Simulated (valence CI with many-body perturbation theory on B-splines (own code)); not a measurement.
# Fr VI: calculated level list

Method: relativistic CI+MBPT: four valence electrons over a frozen Dirac-Fock core [Xe] 4f14 5d10, radial functions for each j: 9 s, 9 p, 8 d, 6 f, 3 g, 1 h, with the one-electron correlation potential Σ1 (screened to all orders), the two-electron term Σ2, the three-electron term Σ3, Breit, model QED; selected single and double excitations, second order for the rest, scaled by the run's own slope (own B-spline code, finite nucleus).

Against measured spectra of neutral and singly charged lanthanides and actinides this method errs by a few hundred cm⁻¹ within a configuration and by up to about 5,000 between configurations. No measured spectrum was set against this ion. As an estimate, levels hold to about 250 cm⁻¹ or 0.2 % of their energy and the worst to 1 %, as in measured heavy ions of charge 2 to 7; those with d or f electrons hold less well.

Levels 1 to 37 of 37, with energies above the lowest level, (6s^2 6p1/2^2) J=0. "Leading %" is the weight of the configuration and term that name the level; weights of strongly mixed levels are sums over their largest components and can fall short, so below about 35 % the name and the second component can differ from the true leading terms, or belong to a minority configuration. In the jj column 3d3/2^4 stands for four electrons in 3d with j = 3/2.

```
No.  Configuration  Term  J  E (eV)  Leading %  Second component               Leading jj      g
  1         6s²6p²    ³P  0   0.000         75    23 % 6s²6p² ¹S      6s^2 6p1/2^2 (97 %)       
  2         6s²6p²    ³P  1   5.336         98                    6s^2 6p1/2 6p3/2 (98 %)  1.501
  3         6s²6p²    ¹D  2   6.065         56    41 % 6s²6p² ³P  6s^2 6p1/2 6p3/2 (97 %)  1.210
  4         6s²6p²    ³P  2  12.041         56    41 % 6s²6p² ¹D      6s^2 6p3/2^2 (96 %)  1.290
  5         6s²6p²    ¹S  0  13.918         74    23 % 6s²6p² ³P      6s^2 6p3/2^2 (96 %)       
  6          6s6p³   ⁵S°  2  19.102         52    32 % 6s6p³ ³P°  6s 6p1/2^2 6p3/2 (85 %)  1.708
  7          6s6p³   ³D°  1  21.434         49    20 % 6s6p³ ³P°  6s 6p1/2^2 6p3/2 (78 %)  0.907
  8          6s6p³   ³D°  2  23.876         41    31 % 6s6p³ ⁵S°  6s 6p1/2 6p3/2^2 (74 %)  1.452
  9        6s²6p6d   ³F°  2  24.349         63  24 % 6s²6p6d ¹D°  6s^2 6p1/2 6d3/2 (91 %)  0.809
 10        5f6s²6p    ³G  3  24.489         68   23 % 5f6s²6p ¹F  5f5/2 6s^2 6p1/2 (98 %)  0.833
 11          6s6p³   ³D°  3  25.081         60  18 % 6s²6p6d ³D°  6s 6p1/2 6p3/2^2 (60 %)  1.281
 12        5f6s²6p    ³D  3  25.219         43   35 % 5f6s²6p ³F  5f7/2 6s^2 6p1/2 (96 %)  1.169
 13        5f6s²6p    ³G  4  25.465         49   30 % 5f6s²6p ³F  5f7/2 6s^2 6p1/2 (95 %)  1.101
 14        5f6s²6p    ³F  2  25.549         58   20 % 5f6s²6p ³D  5f5/2 6s^2 6p1/2 (94 %)  0.835
 15        6s²6p6d   ³D°  1  26.407         49  17 % 6s²6p6d ¹P°  6s^2 6p1/2 6d3/2 (73 %)  0.958
 16        6s²6p6d   ³P°  2  26.830         28    23 % 6s6p³ ³D°  6s^2 6p1/2 6d5/2 (61 %)  1.170
 17        6s²6p6d   ³F°  3  26.848         50    30 % 6s6p³ ³D°  6s^2 6p1/2 6d5/2 (59 %)  1.162
 18          6s6p³   ³P°  0  26.968         88   7 % 6s²6p6d ³P°  6s 6p1/2 6p3/2^2 (88 %)       
 19          6s6p³   ³P°  1  27.779         39    24 % 6s6p³ ³D°  6s 6p1/2 6p3/2^2 (70 %)  1.218
 20          6s6p³   ¹D°  2  28.365         45  14 % 6s²6p6d ³D°  6s 6p1/2 6p3/2^2 (56 %)  1.176
 21        6s²6p7s   ³P°  1  28.601         33    22 % 6s6p³ ³S°     6s^2 6p1/2 7s (48 %)  1.357
 22        6s²6p7s   ³P°  0  28.864         94                       6s^2 6p1/2 7s (94 %)       
 23        6s²6p7s   ³P°  1  29.352         31    20 % 6s6p³ ³S°  6s 6p1/2 6p3/2^2 (46 %)  1.407
 24        5f6s²6p    ¹F  3  30.596         43   27 % 5f6s²6p ³F  5f5/2 6s^2 6p3/2 (84 %)  0.957
 25        5f6s²6p    ³F  4  30.925         58   39 % 5f6s²6p ³G  5f7/2 6s^2 6p3/2 (58 %)  1.170
 26        5f6s²6p    ³G  5  31.081         97                    5f7/2 6s^2 6p3/2 (97 %)  1.200
 27        6s²6p6d   ³P°  2  31.254         30  28 % 6s²6p6d ¹D°  6s^2 6p3/2 6d5/2 (62 %)  1.306
 28        5f6s²6p    ³D  3  31.384         53   30 % 5f6s²6p ³F  5f7/2 6s^2 6p3/2 (83 %)  1.206
 29        5f6s²6p    ³D  2  31.461         59   33 % 5f6s²6p ³F  5f5/2 6s^2 6p3/2 (93 %)  0.985
 30        6s²6p6d   ³F°  4  31.638         97                    6s^2 6p3/2 6d5/2 (97 %)  1.250
 31        5f6s²6p    ³D  1  31.828         97                    5f5/2 6s^2 6p3/2 (97 %)  0.499
 32        6s²6p6d   ³D°  2  32.129         45  18 % 6s²6p6d ¹D°  6s^2 6p3/2 6d3/2 (78 %)  1.078
 33        6s²6p6d   ³D°  3  32.166         41  32 % 6s²6p6d ³F°  6s^2 6p3/2 6d3/2 (73 %)  1.183
 34        6s²6p6d   ³P°  1  32.262         44  31 % 6s²6p6d ³D°  6s^2 6p3/2 6d3/2 (81 %)  1.130
 35        5f6s²6p    ¹G  4  32.480         77   10 % 5f6s²6p ³G  5f5/2 6s^2 6p3/2 (56 %)  1.029
 36        6s²6p6d   ³P°  0  32.516         89     7 % 6s6p³ ³P°  6s^2 6p3/2 6d3/2 (89 %)       
 37        5f6s²6p    ¹D  2  32.896         70   19 % 5f6s²6p ³D  5f7/2 6s^2 6p3/2 (91 %)  1.013
```

The ionisation energy to 6s²6p ²P°1/2 of the next ion comes out as 68.1 eV (NIST: 67 ± 2 eV (theoretical)). All 37 levels together are meant to be complete up to 33.092 eV.

Run time: the run behind this took 4.1 min of wall time on one thread of Arm Neoverse N1. The host was shared with other jobs, which can slow a run.
